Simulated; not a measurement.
Nudged elastic band run: H$_{9}$N$_{3}$OSi

The input (input.yaml):

```yaml
crystal:
  periodic: [false, false, false]
  atoms:
    - { symbol: Si, position_ang: [-0.188728, 0.2861, -0.023189] }
    - { symbol: H, position_ang: [-0.505684, 0.404403, 1.43155] }
    - { symbol: "N", position_ang: [1.513223, 0.333718, -0.227863] }
    - { symbol: H, position_ang: [2.008486, -0.442443, 0.205713] }
    - { symbol: H, position_ang: [1.864752, 0.509842, -1.160369] }
    - { symbol: "N", position_ang: [-0.807298, 1.517177, -1.070565] }
    - { symbol: H, position_ang: [-1.806132, 1.582027, -1.213057] }
    - { symbol: H, position_ang: [-0.397788, 2.441198, -1.01444] }
    - { symbol: "N", position_ang: [-0.921979, -1.263802, -0.410038] }
    - { symbol: H, position_ang: [-1.783509, -1.500478, 0.069707] }
    - { symbol: H, position_ang: [-1.001178, -1.508191, -1.391897] }
    - { symbol: O, position_ang: [1.449309, -2.50678, 0.787206] }
    - { symbol: H, position_ang: [0.600546, -2.293768, 0.341895] }
    - { symbol: H, position_ang: [1.197179, -2.645505, 1.708347] }
basis:
  gaussian: { orbitals: "6-31G*" }
hamiltonian:
  xc: pbe0
neb:
  order_check: false
  images: 6
  f_tol: 0.03
  max_iterations: 60
  climbing: false
  final_atoms:
    - { symbol: Si, position_ang: [0.04045017, -0.37024094, -0.5936009] }
    - { symbol: H, position_ang: [0.77414754, -0.55208951, 3.98762476] }
    - { symbol: "N", position_ang: [1.66826452, -0.00332163, -0.99386275] }
    - { symbol: H, position_ang: [2.40565681, -0.63446298, -0.71654881] }
    - { symbol: H, position_ang: [1.89247842, 0.50310965, -1.8371766] }
    - { symbol: "N", position_ang: [-0.77524713, 1.13991628, -0.63463446] }
    - { symbol: H, position_ang: [-1.77954736, 1.17569846, -0.53106913] }
    - { symbol: H, position_ang: [-0.32756358, 1.93910486, -0.20847369] }
    - { symbol: "N", position_ang: [-0.99734229, -1.38378273, -1.54297739] }
    - { symbol: H, position_ang: [-0.74458581, -2.35642606, -1.66070039] }
    - { symbol: H, position_ang: [-1.35229316, -1.00747332, -2.41271833] }
    - { symbol: O, position_ang: [0.24357127, -1.21056587, 0.83399501] }
    - { symbol: H, position_ang: [-0.5581101, -1.67925046, 1.09397352] }
    - { symbol: H, position_ang: [0.7313197, -0.64671773, 3.24916916] }
  initial_path:
    images:
      - { positions_ang: [[-0.188728, 0.2861, -0.023189], [-0.505684, 0.404403, 1.43155], [1.513223, 0.333718, -0.227863], [2.008486, -0.442443, 0.205713], [1.864752, 0.509842, -1.160369], [-0.807298, 1.517177, -1.070565], [-1.806132, 1.582027, -1.213057], [-0.397788, 2.441198, -1.01444], [-0.921979, -1.263802, -0.410038], [-1.783509, -1.500478, 0.069707], [-1.001178, -1.508191, -1.391897], [1.449309, -2.50678, 0.787206], [0.600546, -2.293768, 0.341895], [1.197179, -2.645505, 1.708347]] }
      - { positions_ang: [[-0.1363967, 0.2045991, -0.01824455], [-0.37735404, 0.29382967, 1.53777095], [1.57433022, 0.23938005, -0.32375043], [2.07301784, -0.57708188, -0.05922506], [1.96875959, 0.62769147, -1.03741154], [-0.82009618, 1.50547369, -0.95028623], [-1.8225421, 1.53391696, -1.14084972], [-0.37956137, 2.42906076, -0.92859006], [-0.89816169, -1.32952323, -0.47061049], [-1.67097846, -1.67361955, 0.06260151], [-0.93604527, -1.57795292, -1.46503671], [1.24127653, -2.28150562, 0.74940063], [0.45667002, -2.34397106, 0.35777291], [0.9482806, -2.13679943, 1.71945879]] }
      - { positions_ang: [[-0.0840654, 0.1230982, -0.0133001], [-0.24902409, 0.18325633, 1.6439919], [1.63543744, 0.1450421, -0.41963786], [2.13754968, -0.71172077, -0.32416313], [2.07276718, 0.74554094, -0.91445407], [-0.83289435, 1.49377037, -0.83000745], [-1.83895219, 1.48580692, -1.06864244], [-0.36133474, 2.41692352, -0.84274012], [-0.87434438, -1.39524445, -0.53118298], [-1.55844792, -1.8467611, 0.05549602], [-0.87091254, -1.64771485, -1.53817641], [1.03324406, -2.05623124, 0.71159526], [0.31279404, -2.39417412, 0.37365081], [0.69938221, -1.62809386, 1.73057058]] }
      - { positions_ang: [[-0.0317341, 0.0415973, -0.00835566], [-0.12069413, 0.072683, 1.75021286], [1.69654467, 0.05070415, -0.51552529], [2.20208152, -0.84635965, -0.58910119], [2.17677477, 0.86339042, -0.79149661], [-0.84569253, 1.48206706, -0.70972868], [-1.85536229, 1.43769688, -0.99643517], [-0.34310811, 2.40478628, -0.75689019], [-0.85052707, -1.46096568, -0.59175548], [-1.44591738, -2.01990265, 0.04839054], [-0.8057798, -1.71747677, -1.61131612], [0.82521158, -1.83095686, 0.67378989], [0.16891807, -2.44437717, 0.38952872], [0.45048381, -1.1193883, 1.74168237]] }
      - { positions_ang: [[0.00100563, -0.05216569, -0.08984307], [0.06213894, -0.06395879, 2.11536639], [1.71869346, 0.00255563, -0.62495382], [2.2588202, -0.87379108, -0.72085288], [2.18073569, 0.86242865, -0.88818341], [-0.84111383, 1.42817267, -0.64745289], [-1.85156448, 1.37964994, -0.89900833], [-0.33307605, 2.33305869, -0.64175214], [-0.86129325, -1.47810578, -0.75360396], [-1.29749978, -2.14218095, -0.19881052], [-0.85593911, -1.64594567, -1.75714774], [0.65296334, -1.64578341, 0.68047403], [0.00339577, -2.35658895, 0.49696851], [0.38393248, -0.83384726, 1.96179982]] }
      - { positions_ang: [[0.01415381, -0.15819077, -0.25776235], [0.29947514, -0.22666903, 2.73945251], [1.70188381, 0.00059654, -0.74792346], [2.30776574, -0.79401504, -0.71941819], [2.08464994, 0.74265565, -1.20451447], [-0.81915827, 1.3320872, -0.64318008], [-1.82755877, 1.31166612, -0.77636193], [-0.33123856, 2.20174074, -0.49732599], [-0.90664293, -1.44666476, -1.01672844], [-1.11319512, -2.21359599, -0.68610714], [-1.02139046, -1.43312156, -1.97567127], [0.51649931, -1.5007109, 0.73164769], [-0.18377286, -2.13080946, 0.69597018], [0.49972822, -0.77147075, 2.39092293]] }
      - { positions_ang: [[0.02730199, -0.26421586, -0.42568162], [0.53681134, -0.38937927, 3.36353864], [1.68507416, -0.00136254, -0.8708931], [2.35671127, -0.71423901, -0.7179835], [1.98856418, 0.62288265, -1.52084553], [-0.7972027, 1.23600174, -0.63890727], [-1.80355307, 1.24368229, -0.65371553], [-0.32940107, 2.0704228, -0.35289984], [-0.95199261, -1.41522375, -1.27985291], [-0.92889046, -2.28501103, -1.17340377], [-1.18684181, -1.22029744, -2.1941948], [0.38003529, -1.35563839, 0.78282135], [-0.37094148, -1.90502996, 0.89497185], [0.61552396, -0.70909424, 2.82004604]] }
      - { positions_ang: [[0.04045017, -0.37024094, -0.5936009], [0.77414754, -0.55208951, 3.98762476], [1.66826452, -0.00332163, -0.99386275], [2.40565681, -0.63446298, -0.71654881], [1.89247842, 0.50310965, -1.8371766], [-0.77524713, 1.13991628, -0.63463446], [-1.77954736, 1.17569846, -0.53106913], [-0.32756358, 1.93910486, -0.20847369], [-0.99734229, -1.38378273, -1.54297739], [-0.74458581, -2.35642606, -1.66070039], [-1.35229316, -1.00747332, -2.41271833], [0.24357127, -1.21056587, 0.83399501], [-0.5581101, -1.67925046, 1.09397352], [0.7313197, -0.64671773, 3.24916916]] }
```

Run as:

```bash
$ dft run input.yaml --threads 2 --pin off --max-ram 3072MiB --backend cpu --events-out ev --progress --plain --runs-dir out
```

Output, in part (warnings, iteration lines, the closing report on the highest movable image, with atoms numbered from 0):

```
NEB end point (image 0): max|allowed force component| = 2.227e-2 eV/Å (the criterion of neb.relax_end_points is 1.000e-2)
NEB end point (image 7): max|allowed force component| = 9.043e-3 eV/Å (the criterion of neb.relax_end_points is 1.000e-2)
NEB iter   1: max|band force component| = 1.151e1 eV/Å  barrier→ = 4.8634 eV  barrier← = 5.5556 eV  Δτ_max = 0.2000 Å  (209 SCF iters)
NEB iter   2: max|band force component| = 3.409e0 eV/Å  barrier→ = 2.4913 eV  barrier← = 3.1835 eV  Δτ_max = 0.2000 Å  (174 SCF iters)
NEB iter   3: max|band force component| = 2.765e0 eV/Å  barrier→ = 2.2604 eV  barrier← = 2.9526 eV  Δτ_max = 0.2000 Å  (165 SCF iters)
NEB iter   4: max|band force component| = 6.889e-1 eV/Å  barrier→ = 2.0753 eV  barrier← = 2.7674 eV  Δτ_max = 0.2000 Å  (163 SCF iters)
NEB iter   5: max|band force component| = 6.844e-1 eV/Å  barrier→ = 1.9101 eV  barrier← = 2.6023 eV  Δτ_max = 0.1972 Å  (165 SCF iters)
NEB iter   6: max|band force component| = 1.147e0 eV/Å  barrier→ = 1.4602 eV  barrier← = 2.1523 eV  Δτ_max = 0.1013 Å  (163 SCF iters)
NEB iter   7: max|band force component| = 5.016e-1 eV/Å  barrier→ = 1.2209 eV  barrier← = 1.9131 eV  Δτ_max = 0.2000 Å  (166 SCF iters)
NEB iter   8: max|band force component| = 1.094e0 eV/Å  barrier→ = 0.9694 eV  barrier← = 1.6615 eV  Δτ_max = 0.0998 Å  (165 SCF iters)
NEB iter   9: max|band force component| = 5.578e-1 eV/Å  barrier→ = 0.8890 eV  barrier← = 1.5811 eV  Δτ_max = 0.1005 Å  (166 SCF iters)
NEB iter  10: max|band force component| = 3.942e-1 eV/Å  barrier→ = 0.8029 eV  barrier← = 1.4951 eV  Δτ_max = 0.1005 Å  (162 SCF iters)
NEB iter  11: max|band force component| = 4.671e-1 eV/Å  barrier→ = 0.6971 eV  barrier← = 1.3893 eV  Δτ_max = 0.0508 Å  (160 SCF iters)
NEB iter  12: max|band force component| = 3.753e-1 eV/Å  barrier→ = 0.6525 eV  barrier← = 1.3446 eV  Δτ_max = 0.0251 Å  (163 SCF iters)
NEB iter  13: max|band force component| = 1.859e-1 eV/Å  barrier→ = 0.6418 eV  barrier← = 1.3340 eV  Δτ_max = 0.0502 Å  (165 SCF iters)
NEB iter  14: max|band force component| = 1.996e-1 eV/Å  barrier→ = 0.6320 eV  barrier← = 1.3241 eV  Δτ_max = 0.0251 Å  (159 SCF iters)
NEB iter  15: max|band force component| = 1.696e-1 eV/Å  barrier→ = 0.6243 eV  barrier← = 1.3165 eV  Δτ_max = 0.0251 Å  (162 SCF iters)
NEB iter  16: max|band force component| = 1.522e-1 eV/Å  barrier→ = 0.6217 eV  barrier← = 1.3138 eV  Δτ_max = 0.0251 Å  (161 SCF iters)
NEB iter  17: max|band force component| = 1.384e-1 eV/Å  barrier→ = 0.6191 eV  barrier← = 1.3113 eV  Δτ_max = 0.0504 Å  (165 SCF iters)
NEB iter  18: max|band force component| = 9.829e-2 eV/Å  barrier→ = 0.6407 eV  barrier← = 1.3329 eV  Δτ_max = 0.0512 Å  (159 SCF iters)
NEB iter  19: max|band force component| = 2.119e-1 eV/Å  barrier→ = 0.6696 eV  barrier← = 1.3618 eV  Δτ_max = 0.0254 Å  (159 SCF iters)
NEB iter  20: max|band force component| = 8.500e-2 eV/Å  barrier→ = 0.6747 eV  barrier← = 1.3669 eV  Δτ_max = 0.0500 Å  (150 SCF iters)
NEB iter  21: max|band force component| = 5.804e-2 eV/Å  barrier→ = 0.7356 eV  barrier← = 1.4278 eV  Δτ_max = 0.0503 Å  (166 SCF iters)
NEB iter  22: max|band force component| = 1.060e-1 eV/Å  barrier→ = 0.7651 eV  barrier← = 1.4573 eV  Δτ_max = 0.0251 Å  (157 SCF iters)
NEB iter  23: max|band force component| = 7.013e-2 eV/Å  barrier→ = 0.7836 eV  barrier← = 1.4757 eV  Δτ_max = 0.0254 Å  (156 SCF iters)
NEB iter  24: max|band force component| = 6.254e-2 eV/Å  barrier→ = 0.7680 eV  barrier← = 1.4601 eV  Δτ_max = 0.0251 Å  (151 SCF iters)
NEB iter  25: max|band force component| = 3.215e-2 eV/Å  barrier→ = 0.7829 eV  barrier← = 1.4751 eV  Δτ_max = 0.0252 Å  (158 SCF iters)
NEB iter  26: max|band force component| = 1.361e-1 eV/Å  barrier→ = 0.8051 eV  barrier← = 1.4972 eV  Δτ_max = 0.0127 Å  (154 SCF iters)
NEB iter  27: max|band force component| = 3.674e-2 eV/Å  barrier→ = 0.7997 eV  barrier← = 1.4918 eV  Δτ_max = 0.0251 Å  (149 SCF iters)
NEB iter  28: max|band force component| = 3.005e-2 eV/Å  barrier→ = 0.8114 eV  barrier← = 1.5036 eV  Δτ_max = 0.0251 Å  (143 SCF iters)
NEB iter  29: max|band force component| = 1.289e-1 eV/Å  barrier→ = 0.8079 eV  barrier← = 1.5001 eV  Δτ_max = 0.0125 Å  (147 SCF iters)
NEB iter  30: max|band force component| = 3.526e-2 eV/Å  barrier→ = 0.8061 eV  barrier← = 1.4983 eV  Δτ_max = 0.0251 Å  (139 SCF iters)
NEB iter  31: max|band force component| = 5.376e-2 eV/Å  barrier→ = 0.8079 eV  barrier← = 1.5001 eV  Δτ_max = 0.0125 Å  (139 SCF iters)
NEB iter  32: max|band force component| = 7.195e-2 eV/Å  barrier→ = 0.8099 eV  barrier← = 1.5021 eV  Δτ_max = 0.0063 Å  (133 SCF iters)
NEB iter  33: max|band force component| = 2.170e-2 eV/Å  barrier→ = 0.8096 eV  barrier← = 1.5017 eV  Δτ_max = 0.0000 Å  (294 SCF iters)
Total energy: -14531.21862575 eV, -534.0124348827 hartree
Atom 0 at     0.152253    -0.415301    -0.253692 Å, force     0.190866    -0.448726    -0.201884 eV/Å
Atom 1 at    -0.126888     0.157943     1.900854 Å, force     0.067320     0.091725     0.791752 eV/Å
Atom 2 at     1.749310     0.077648    -0.575490 Å, force     0.102377    -0.097094    -0.184067 eV/Å
Atom 3 at     2.468690    -0.576733    -0.310935 Å, force     0.189825     0.026684    -0.126424 eV/Å
Atom 4 at     1.980712     0.670095    -1.354469 Å, force     0.103066     0.106597    -0.029012 eV/Å
Atom 5 at    -0.640368     1.126261    -0.553652 Å, force     0.084118    -0.301113     0.409940 eV/Å
Atom 6 at    -1.636174     1.244369    -0.696519 Å, force     0.095785    -0.250562     0.205862 eV/Å
Atom 7 at    -0.197776     2.029622    -0.437621 Å, force     0.137096    -0.275786     0.208115 eV/Å
Atom 8 at    -1.092751    -1.408184    -0.891846 Å, force    -0.041473    -0.109297    -0.279602 eV/Å
Atom 9 at    -0.815553    -2.369406    -1.013613 Å, force    -0.248962    -0.202867    -0.155348 eV/Å
Atom 10 at    -1.698088    -1.075799    -1.624634 Å, force    -0.069375    -0.047647    -0.220496 eV/Å
Atom 11 at     0.750361    -1.729321     0.770807 Å, force    -0.154816     0.345529    -0.517263 eV/Å
Atom 12 at     0.050051    -2.326314     1.070330 Å, force     0.008991     0.188627    -0.119786 eV/Å
Atom 13 at     0.277419    -0.491382     2.003480 Å, force    -0.464817     0.973931     0.218214 eV/Å
Dipole moment:    -0.239299     0.058089    -0.374742 e Å
```

The run converged. Neighbouring images differ by up to 1.3 eV, so the band resolves the path poorly. No image climbed, so the highest image needn't sit at the top of the path. The orbitals stay closed-shell, which can raise the energy where a bond breaks towards radicals; this wasn't checked here.

Final band (atoms are numbered from 1 in the order of the input):

```csv
image,path coordinate (Å),energy (eV),Si1–H2 (Å),O12–H14 (Å),Si1–O12 (Å)
0,0.00,0.00,1.49,0.97,3.34
1,1.45,0.10,1.50,0.97,3.29
2,2.90,0.22,1.50,0.97,3.29
3,4.35,0.48,1.52,0.97,2.55
4,5.79,0.81,2.25,1.81,1.77
5,7.24,-0.48,3.26,2.11,1.68
6,8.69,-0.69,4.24,2.53,1.67
7,10.14,-0.69,4.64,2.53,1.67
```

The run took 3.6 min on 2 threads of AMD EPYC 9R45 96-Core Processor (Zen 5) (shared host), peak memory 0.24 GiB.
